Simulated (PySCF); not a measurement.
ClH5SSi2, SMILES [SiH3]S[SiH2]Cl. Atoms are numbered in the order given.

```xyz
9

Si    -1.9557     0.3137    -0.3886
S     -0.3209    -0.8328    -1.2183
Si     1.2917     0.1777    -0.2591
Cl     1.0300     0.2195     1.7952
H     -2.3502    -0.2049     0.9502
H     -1.5540     1.7471    -0.2782
H     -3.0855     0.1622    -1.3468
H      1.3859     1.5942    -0.7027
H      2.5249    -0.5850    -0.5802
```

The structure is a stationary point at PBE0-D3(BJ)/def2-SVP. The structure was generated by enumeration, and PubChem lists no compound with its InChIKey, so it may never have been made. The values are those of a single conformer.

These are ωB97X/def2-TZVP (PySCF) values and carry that method's errors.

ESP charges are fitted to the potential on shells at 1.4 to 2.0 van der Waals radii. Atomic charges (e):

```csv
atom,IAO,meta-Löwdin,ESP fit,Löwdin,Mulliken
Si1,0.60,?,0.18,0.02,0.23
S2,-0.44,?,-0.17,0.26,-0.31
Si3,0.78,0.67,0.08,-0.29,0.37
Cl4,-0.33,?,-0.11,0.21,-0.23
H5,-0.12,-0.09,-0.02,-0.04,-0.01
H6,-0.13,-0.09,-0.02,-0.04,-0.02
H7,-0.11,-0.08,-0.01,-0.04,-0.02
H8,-0.13,-0.10,0.02,-0.04,-0.01
H9,-0.12,-0.09,0.05,-0.04,-0.01
```

**Question.** Complete the blanks. (The exact figures need the calculation; the answer reports its results.)

**Answer.** 
- Si1, meta-Löwdin: 0.49
- S2, meta-Löwdin: -0.40
- Cl4, meta-Löwdin: -0.31

Computed Mayer and Wiberg (Löwdin basis) orders of the bonds:
| bond | Mayer | Wiberg |
|---|---|---|
| Si1–S2 | 1.06 | 1.49 |
| S2–Si3 | 1.15 | 1.58 |
| Si3–Cl4 | 1.14 | 1.81 |
| Si1–H5 | 0.95 | 0.98 |
| Si1–H6 | 0.95 | 0.96 |
| Si1–H7 | 0.96 | 0.97 |
| Si3–H8 | 0.94 | 0.95 |
| Si3–H9 | 0.95 | 0.96 |
